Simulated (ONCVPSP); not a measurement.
**Debugging a pseudopotential input (Lr, ONCVPSP 4.0.1)**

Command:

```bash
oncvpsp.x < Lr.dat > Lr.out
```

Input:

```
# ATOM AND REFERENCE CONFIGURATION
# atsym  z   nc   nv     iexc    psfile
  Lr 103.00   13    5  -001012      upf
#
#   n    l    f
    1    0    2.00
    2    0    2.00
    2    1    6.00
    3    0    2.00
    3    1    6.00
    3    2   10.00
    4    0    2.00
    4    1    6.00
    4    2   10.00
    4    3   14.00
    5    0    2.00
    5    1    6.00
    5    2   10.00
    5    3   14.00
    6    0    2.00
    6    1    6.00
    7    0    2.00
    7    1    1.00
#
# PSEUDOPOTENTIAL AND OPTIMIZATION
# lmax
    3
#
#   l,   rc,      ep,       ncon, nbas, qcut
    0    1.65    0.00    4    8    6.30
    1    2.65    0.00    4    8    4.40
    2    2.85    0.04    3    7    3.80
    3    1.30    0.00    3    7   13.50
#
# LOCAL POTENTIAL
# lloc, lpopt,  rc(5),   dvloc0
    0    5    1.10    1.00
#
# VANDERBILT-KLEINMAN-BYLANDER PROJECTORs
# l, nproj, debl
    0    2    2.10
    1    2    1.60
    2    2    1.70
    3    2    1.90
#
# MODEL CORE CHARGE
# icmod, fcfact, rcfact
    3    2.00    1.40
#
# LOG DERIVATIVE ANALYSIS
# epsh1, epsh2, depsh
   -4.00    5.00    0.02
#
# OUTPUT GRID
# rlmax, drl
    6.00    0.01
#
# TEST CONFIGURATIONS
# ncnf
    4
# nvcnf
#   n    l    f
    5
    5    3   14.00
    6    0    2.00
    6    1    6.00
    7    0    2.00
    7    1    0.00
#
    5
    5    3   14.00
    6    0    2.00
    6    1    6.00
    7    0    1.00
    7    1    0.00
#
    5
    5    3   14.00
    6    0    2.00
    6    1    6.00
    7    0    0.00
    7    1    0.00
#
    5
    5    3   14.00
    6    0    2.00
    6    1    6.00
    7    0    0.00
    7    1    3.00
#
```

This is an input that runs to its end, with one change: lloc set to 0. The unchanged file is no sound one. Note: ghosts flagged at negative energy: s at -134.0 eV; GHOST(+) flagged for d at 19.6 eV, p at 21.4 eV. A true bound ghost makes a file unfit for plane-wave use.

Problem. How does the run end?

Solution. The program refuses the input: "test_data: rc < rc(lloc) for l = 3. Not allowed.".

```
ONCVPSP  (Optimized Norm-Conservinng Vanderbilt PSeudopotential)
scalar-relativistic version 4.0.1

test_data: rc < rc(lloc) for l = 3.  Not allowed.
ERROR: test_data found   1 ERROR; stopping
```
